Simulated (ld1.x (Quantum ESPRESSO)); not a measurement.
# barium: PAW pseudisation with PBE, scalar-relativistic reference atom.

barium (Ba), PAW, made with ld1.x (Quantum ESPRESSO) 7.5 (PBE, scalar-relativistic). Core [Xe], reference 5d0 6s1 6p0 (charge +1). Waves: 6s (bound): rcut 3.20, rcutus 4.00 bohr; 6s channel at 1.25 Ry: rcut 3.20, rcutus 4.00 bohr; 6p (bound, empty): rcut 3.95, rcutus 4.20 bohr; 6p channel at 0.05 Ry: rcut 3.95, rcutus 4.20 bohr; 5d (bound, empty): rcut 3.85, rcutus 4.80 bohr; 5d channel at 0.7 Ry: rcut 3.85, rcutus 4.80 bohr. Local part: all-electron potential smoothed inside 3.25 bohr (lloc = -1). Core correction: Bessel-smoothed model core, default radius (core density twice the valence density). Augmentation charge: PSQ, inside the norm-conserving radii.

All-electron outer shells of the reference configuration (PBE, scalar-relativistic, ld1.x):

```
shell  level (eV)  outermost node (bohr)  outermost maximum (bohr)
   5p      -24.36                   0.86                      1.67
   6s       -7.58                   1.95                      3.86
   5d       -7.07                   1.00                      2.40
   6p       -4.99                   2.32                      4.83
```

(1) Is a potential produced?

Results:

(1) No. ld1.x (Quantum ESPRESSO) 7.5 stopped with "new_paw_hamiltonian: negative rho": the spherical valence density built from the smooth waves and the augmentation charge turned negative at some radius.

Time and hardware: the run behind this lasted 0.13 s of wall time on one thread (processor not recorded).
